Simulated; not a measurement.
## Which isomer of C2H2BF gives these data?

These gas-phase data were calculated for one isomer of C2H2BF at B3LYP/6-31G* (harmonic, unscaled wavenumbers; equilibrium rotational constants with average atomic masses):

| Quantity | Value |
| --- | --- |
| rotational constants | 53.54, 4.237, 3.926 GHz |
| all wavenumbers above 1500 cm⁻¹ | 3483, 2683, 2188 |

Candidates:

(1) `FB1C=C1`, a singlet
(2) `C#CBF`, a singlet
(3) `C=C=BF`, a singlet

Problem. Assign the data to one candidate and say why.

Solution. Candidate (2). The band at 3483 cm⁻¹ lies where the ≡C–H stretch is expected; (1), (3) have no mode between 3300 and 3560 cm⁻¹.

The same quantities for all candidates:

```tsv
	rotational constants (GHz)	wavenumbers above 1500 cm⁻¹	E above the lowest, B3LYP/6-31G* (kcal/mol)
(1)	32.43, 6.271, 5.255	3233, 3211, 1697	0.0
(2)	53.54, 4.237, 3.926	3483, 2683, 2188	1.9
(3)	295.8, 3.484, 3.444	3124, 3072, 2103, 1605	26.9
```

Programs: an electronic-structure code.

Cost: 6 timed runs behind this (inputs of 6 atoms) took 4.8 to 23 s of wall time each (median 14 s), on one thread of Intel Xeon 6975P-C (Granite Rapids). The hosts were shared, and the program was a development build.
